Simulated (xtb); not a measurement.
C$_{3}$H$_{12}$AlN, charge +1, doublet, at a GFN2-xTB geometry (such geometries of metal compounds can be far from the true shape) (a state made from the parent by changing its charge; the spin is typed, not shown lowest); GFN2-xTB in xtb 6.7.1.

Here is a job for xtb.
```
$ xtb mol.xyz --gfn 2 --chrg 1 --uhf 1 --etemp 10000 --json

# file mol.xyz
17

Al     0.71248007     1.09016912     0.91644691
H      2.25969373     0.82567923     0.69263644
H      0.18420506     2.47416830     0.33101373
H      0.20126794     0.75331462     2.37901565
C      0.26072494     0.00591586    -1.57664093
N     -0.16411570    -0.30628281    -0.21346564
C     -1.59599639    -0.05935777    -0.05550945
C      0.19271918    -1.67193856     0.16349166
H     -0.30176675    -0.56899093    -2.31660251
H      1.32460460    -0.21096976    -1.69326515
H      0.10069949     1.07303420    -1.77269646
H     -1.90952416    -0.32466659     0.95631666
H     -2.18661000    -0.63525319    -0.77243197
H     -1.80159568     1.00615841    -0.21422831
H     -0.30454576    -2.40619877    -0.47498717
H      1.27265874    -1.80702686     0.07768064
H     -0.09720463    -1.85518484     1.19995045
```

What the program printed (banner, timings and long lists left out):

```
   ID    Z sym.   atoms
    1   13 Al     1
    2    1 H      2-4, 9-17
    3    6 C      5, 7, 8
    4    7 N      6

           -------------------------------------------------
          |                Calculation Setup                |
           -------------------------------------------------

           -------------------------------------------------
          |                 G F N 2 - x T B                 |
           -------------------------------------------------

          ...................................................
          :                      SETUP                      :
          :.................................................:
          :  # basis functions                  38          :
          :  # atomic orbitals                  37          :
          :  # shells                           23          :
          :  # electrons                        31          :
          :  max. iterations                   250          :
          :  Hamiltonian                  GFN2-xTB          :
          :  restarted?                      false          :
          :  GBSA solvation                  false          :
          :  PC potential                    false          :
          :  electronic temp.        10000.0000000     K    :
          :  accuracy                    1.0000000          :
          :  -> integral cutoff          0.2500000E+02      :
          :  -> integral neglect         0.1000000E-07      :
          :  -> SCF convergence          0.1000000E-05 Eh   :
          :  -> wf. convergence          0.1000000E-03 e    :
          :  Broyden damping             0.4000000          :
          :  net charge                          1          :
          :  unpaired electrons                  1          :
          ...................................................

 iter      E             dE          RMSdq      gap      omega  full diag
   1    -16.1553526 -0.161554E+02  0.651E+00    5.28       0.0  T
   2    -16.3043807 -0.149028E+00  0.631E+00    5.88       1.0  T
   3    -16.3426019 -0.382212E-01  0.400E+00    6.07       1.0  T
   4    -16.3461028 -0.350095E-02  0.112E+00    6.21       1.0  T
   5    -16.3469762 -0.873390E-03  0.610E-01    6.34       1.0  T
   6    -16.3474881 -0.511902E-03  0.119E-01    6.34       1.0  T
   7    -16.3475036 -0.154409E-04  0.356E-02    6.33       1.0  T
   8    -16.3475043 -0.721820E-06  0.131E-02    6.33       1.8  T
[...]
         :: total energy             -16.150073161939 Eh    ::
[...]
 Mol. α(0) /au        :         74.025376

Wiberg/Mayer (AO) data.
largest (>0.10) Wiberg bond orders for each atom

 ---------------------------------------------------------------------------
     #   Z sym  total        # sym  WBO       # sym  WBO       # sym  WBO
 ---------------------------------------------------------------------------
     1  13 Al   2.855 --     3 H    0.704     4 H    0.702     2 H    0.702
                             6 N    0.485
     2   1 H    0.740 --     1 Al   0.702
     3   1 H    0.744 --     1 Al   0.704
     4   1 H    0.740 --     1 Al   0.702
     5   6 C    3.878 --     6 N    0.981     9 H    0.943    10 H    0.939
                            11 H    0.925
     6   7 N    3.469 --     8 C    0.983     7 C    0.981     5 C    0.981
                             1 Al   0.485
     7   6 C    3.878 --     6 N    0.981    13 H    0.943    12 H    0.939
                            14 H    0.925
     8   6 C    3.873 --     6 N    0.983    15 H    0.943    16 H    0.941
                            17 H    0.941
     9   1 H    0.960 --     5 C    0.943
    10   1 H    0.967 --     5 C    0.939
    11   1 H    0.966 --     5 C    0.925
    12   1 H    0.967 --     7 C    0.939
    13   1 H    0.960 --     7 C    0.943
    14   1 H    0.966 --     7 C    0.925
    15   1 H    0.957 --     8 C    0.943
    16   1 H    0.966 --     8 C    0.941
    17   1 H    0.966 --     8 C    0.941
 ---------------------------------------------------------------------------

Topologies differ in total number of bonds
Writing topology from bond orders to xtbtopo.mol

molecular dipole:
                 x           y           z       tot (Debye)
 q only:       -0.367      -0.509      -0.470
   full:       -0.407      -0.554      -0.521       2.192
molecular quadrupole (traceless):
                xx          xy          yy          xz          yz          zz
 q only:       -0.195       0.226       0.370      -0.005       0.300      -0.176
  q+dip:       -0.257       0.532       0.316       0.374       0.686      -0.059
   full:       -0.816       1.764       0.944       1.318       2.273      -0.128

           -------------------------------------------------
          | TOTAL ENERGY              -16.150073161939 Eh   |
          | GRADIENT NORM               0.018366235524 Eh/α |
          | HOMO-LUMO GAP               6.329452326853 eV   |
           -------------------------------------------------

normal termination of xtb
```
